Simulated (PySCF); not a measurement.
The same groups moved round the core (silole formyl+trifluoromethyl). Isolated molecules, 0 K electronic values unless said otherwise. One relaxed conformer stands for each flexible species; it need not be the lowest. Strings in code marks are SMILES.

The four lowest singlet excitations (Tamm–Dancoff). All values below come from PySCF with PBE-D3(BJ)/def2-TZVP // B3LYP-D3(BJ)/def2-SVP. Excitations are Tamm–Dancoff values on a coarser integration grid. The basis has no diffuse functions, so Rydberg states are missing or too high.

```
state  energy (eV)  wavelength (nm)  oscillator strength
-----  -----------  ---------------  -------------------
S1            2.30              540                0.000
S2            4.14              299                0.185
S3            4.35              285                0.061
S4            4.50              276                0.001
```

Q: Identify which member gives these states.
A) `O=CC1=C[Si@@H](C(F)(F)F)C=C1` (O–C–C–C torsion 180°)
B) `O=C[Si]1(C(F)(F)F)C=CC=C1` (O–C–Si–C torsion 175°)
C) `O=CC1=CC=C[Si@@H]1C(F)(F)F` (O–C–C–Si torsion 1°)
D) `O=CC1=C(C(F)(F)F)[SiH2]C=C1` (O–C–C–C torsion 180°)

A: C, `O=CC1=CC=C[Si@@H]1C(F)(F)F` (O–C–C–Si torsion 1°)
